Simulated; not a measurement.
## Nudged elastic band run: Al20H2S

Input file:

```yaml
crystal:
  lattice:
    - [8.1, 0.0, 0.0]
    - [0.0, 5.727565, 0.0]
    - [0.0, 0.0, 17.727565]
  atoms:
    - { symbol: Al, position: [0.0, 0.0, 0.0564093] }
    - { symbol: Al, position: [0.5, 0.0, 0.0564093] }
    - { symbol: Al, position: [0.0, 0.5, 0.0564093] }
    - { symbol: Al, position: [0.5, 0.5, 0.0564093] }
    - { symbol: Al, position: [0.25, 0.25, 0.1371813] }
    - { symbol: Al, position: [0.75, 0.25, 0.1371813] }
    - { symbol: Al, position: [0.25, 0.75, 0.1371813] }
    - { symbol: Al, position: [0.75, 0.75, 0.1371813] }
    - { symbol: Al, position: [0.00068663, 0.00051182, 0.21247597] }
    - { symbol: Al, position: [0.49994133, 0.00056107, 0.21003844] }
    - { symbol: Al, position: [0.00180852, 0.50027394, 0.21107424] }
    - { symbol: Al, position: [0.49888735, 0.50087259, 0.21169813] }
    - { symbol: Al, position: [0.25247399, 0.24984076, 0.29376079] }
    - { symbol: Al, position: [0.75027741, 0.2506215, 0.29118811] }
    - { symbol: Al, position: [0.25099173, 0.7520591, 0.29335176] }
    - { symbol: Al, position: [0.75156252, 0.75248919, 0.29163808] }
    - { symbol: Al, position: [0.00223815, 0.0014952, 0.36401944] }
    - { symbol: Al, position: [0.50601631, -0.0003187, 0.36464935] }
    - { symbol: Al, position: [-0.00037986, 0.50107593, 0.3636098] }
    - { symbol: Al, position: [0.50130663, 0.50295912, 0.36213123] }
    - { symbol: S, position: [0.63495041, 0.04490052, 0.50002076] }
    - { symbol: H, position: [0.68190493, -0.17867128, 0.51451239] }
    - { symbol: H, position: [0.78336997, 0.08866644, 0.46275739] }
basis:
  ecutwfc: 420.0
kpoints:
  mp_grid: { grid: [2, 3, 1] }
hamiltonian:
  xc: pbe
  dispersion: d3bj
scf:
  occupations: { method: fermi_dirac, width: 0.05 }
  lower_state_search: "off"
neb:
  images: 5
  f_tol: 0.03
  initial_path: idpp
  max_iterations: 80
  optimiser: fire
  spring: 2.0
  constraints: [{ sites: [0, 1, 2, 3, 4, 5, 6, 7] }]
  final_atoms:
    - { symbol: Al, position: [0.0, 0.0, 0.05640933] }
    - { symbol: Al, position: [0.5, 0.0, 0.05640933] }
    - { symbol: Al, position: [0.0, 0.49999999, 0.05640933] }
    - { symbol: Al, position: [0.5, 0.49999999, 0.05640933] }
    - { symbol: Al, position: [0.25, 0.25, 0.13718135] }
    - { symbol: Al, position: [0.75, 0.25, 0.13718135] }
    - { symbol: Al, position: [0.25, 0.74999999, 0.13718135] }
    - { symbol: Al, position: [0.75, 0.74999999, 0.13718135] }
    - { symbol: Al, position: [0.00084465, 0.0031588, 0.21127765] }
    - { symbol: Al, position: [0.4996952, -0.00273917, 0.21199888] }
    - { symbol: Al, position: [0.00100106, 0.49980061, 0.21128954] }
    - { symbol: Al, position: [0.49986433, 0.50195904, 0.21191558] }
    - { symbol: Al, position: [0.25422943, 0.25267542, 0.2941467] }
    - { symbol: Al, position: [0.7515648, 0.2528954, 0.29067326] }
    - { symbol: Al, position: [0.24593456, 0.75266627, 0.28972238] }
    - { symbol: Al, position: [0.75365322, 0.75278417, 0.29135591] }
    - { symbol: Al, position: [0.00146878, 0.00294032, 0.36340584] }
    - { symbol: Al, position: [0.50344382, 0.00744015, 0.3650538] }
    - { symbol: Al, position: [0.00138789, 0.50290445, 0.3634336] }
    - { symbol: Al, position: [0.50261717, 0.50973624, 0.36468777] }
    - { symbol: S, position: [0.53401052, 0.26224567, 0.47478577] }
    - { symbol: H, position: [0.47461471, -0.23952074, 0.42178752] }
    - { symbol: H, position: [0.70247373, 0.26364674, 0.47081847] }
  order_check: true
```

Launched with:

```bash
$ dft run input.yaml --threads 2 --pin off --max-ram 5120MiB --backend cpu --events-out ev --progress --plain --runs-dir out
```

Output, in part (warnings, iteration lines):

```
NEB end point (image 0): max|allowed force component| = 2.200e-2 eV/Å (the criterion of neb.relax_end_points is 1.000e-2)
NEB end point (image 6): max|allowed force component| = 2.324e-2 eV/Å (the criterion of neb.relax_end_points is 1.000e-2)
NEB iter   1: max|band force component| = 2.480e0 eV/Å  barrier→ = 1.2114 eV  barrier← = 1.8036 eV  Δτ_max = 0.0396 Å  (60 SCF iters)
NEB iter   2: max|band force component| = 2.220e0 eV/Å  barrier→ = 1.1579 eV  barrier← = 1.7500 eV  Δτ_max = 0.0754 Å  (34 SCF iters)
NEB iter   3: max|band force component| = 1.474e0 eV/Å  barrier→ = 1.0702 eV  barrier← = 1.6623 eV  Δτ_max = 0.0886 Å  (36 SCF iters)
NEB iter   4: max|band force component| = 1.977e0 eV/Å  barrier→ = 0.9732 eV  barrier← = 1.5654 eV  Δτ_max = 0.0354 Å  (38 SCF iters)
NEB iter   5: max|band force component| = 1.202e0 eV/Å  barrier→ = 0.9524 eV  barrier← = 1.5446 eV  Δτ_max = 0.0467 Å  (30 SCF iters)
NEB iter   6: max|band force component| = 1.016e0 eV/Å  barrier→ = 0.9155 eV  barrier← = 1.5076 eV  Δτ_max = 0.0167 Å  (32 SCF iters)
NEB iter   7: max|band force component| = 7.431e-1 eV/Å  barrier→ = 0.8995 eV  barrier← = 1.4916 eV  Δτ_max = 0.0312 Å  (27 SCF iters)
NEB iter   8: max|band force component| = 5.807e-1 eV/Å  barrier→ = 0.8694 eV  barrier← = 1.4616 eV  Δτ_max = 0.0102 Å  (31 SCF iters)
[... lines left out ...]
NEB iter  80: max|band force component| = 1.191e-1 eV/Å  barrier→ = 0.2248 eV  barrier← = 0.8169 eV  CI = image 3  Δτ_max = 0.0127 Å  (22 SCF iters)
Error: NEB band did not converge after 80 iterations: max|band force component| = 1.19e-1 eV/Å (threshold 3.0e-2); raise `neb.max_iterations` in a new run, which can start from the last band evaluated (`neb.initial_path`, with `crystal.atoms` and `neb.final_atoms` set to its first and last images), …
```

The run ended unconverged. The band didn't meet its force threshold, so its energies are provisional: the largest band force was still 0.12 eV/Å, and over the last iterations the top stayed at 0.22 eV. Limits of this set-up: coarse k mesh, thin slab, slab without dipole correction, a typed lattice constant that wasn't relaxed here.

Final band (atoms are numbered from 1 in the order of the input):

```tsv
image	path coordinate (Å)	energy (eV)	S21–H22 (Å)	Al20–S21 (Å)
0	0.00	0.000	1.36	3.75
1	0.67	0.023	1.36	3.87
2	1.36	0.079	1.38	3.74
3	2.12	0.225	1.57	3.54
4	3.14	-0.335	2.63	3.12
5	4.15	-0.583	2.95	2.52
6	5.15	-0.592	3.04	2.43
```

Time of the run: 21 min on 2 threads of Intel(R) Xeon(R) 6975P-C (Granite Rapids) (shared host), peak memory 1.8 GiB.
